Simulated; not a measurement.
Reactions of `FCCCl`.

Calculated with an electronic-structure code (gas phase, PBE0-D4/def2-TZVP geometries, no zero-point term in ΔE). CBS: MP2 limit from def2 TZ/QZ plus the TZ coupled-cluster correction, frozen cores. Small cases extrapolate CCSD(T) itself. No spin–orbit coupling; open shells (•) take unrestricted orbitals. Spin–orbit coupling would lower the free atoms: a little for C, Cl, F. Elements past krypton have def2 core potentials. For I, Se outer-core shells are correlated without core-valence functions, so the limit isn't a true one: a few kJ/mol of doubt a bond, and 10 to 20 or more in all where bonds break to atoms. Scalar relativity is left out up to krypton. Each species was taken in one conformer, which may not be the lowest. Close contacts that the SMILES don't draw, and that count in the energies: Cl···B 2.32 Å in `CB([SiH3])CCl`.

| reaction | MP2/CBS(def2) (kJ/mol) | CCSD(T)/CBS(def2) (kJ/mol) |
| --- | --- | --- |
| `FCCCl` + H₂ → `CCCl` + H–F | -117 | -110 |
| `FCCCl` → `FCCl` + `[CH2]` (triplet) | 454 | 441 |
| `FCCCl` + silanol → `[SiH3]OCCCl` + H–F | -9 | -4 |
| `FCCCl` + HI → `FCCI` + HCl | -31 | -25 |
| `FCCCl` → 2 C• + Cl• + F• + 4 H• | 2980 | 2919 |
| `FCCCl` + `OC(F)(F)F` → `FCCOC(F)(F)F` + HCl | 28 | 21 |
| `FCCCl` + `COCF` → `FCOCCCl` + fluoromethane | 1 | 2 |
| `FCCCl` + `[SiH2]1[SiH2][Se]1` → `FC[SiH]1[SiH2][Se]1` + `CCl` | -7 | -6 |
| `FCCCl` → `CCl` + `[CH]F` | 403 | 377 |
| `FCCCl` + `CB[SiH3]` → `CB([SiH3])CCl` + fluoromethane | -44 | -39 |

Largest T1 diagnostic: 0.018, for `[CH]F`.

Extrapolated directly: `FCCCl` → `FCCl` + `[CH2]` (triplet); `FCCCl` → 2 C• + Cl• + F• + 4 H•; `FCCCl` → `CCl` + `[CH]F`.

Wall-clock times of runs on species here (2 to 13 atoms): PBE0-D4/def2-TZVP relaxation (21 runs), 0.15 to 60 s each on 2 to 4 threads, plus one NVIDIA H100 GPU for one of the runs; PBE0-D4/def2-TZVP vibrational analysis (17 runs), 0.15 s to 2.1 min each on 2 to 4 threads. They ran on various AMD EPYC and Arm Neoverse processors (where recorded). Some hosts and some GPUs were shared with other jobs. The program was a development build.
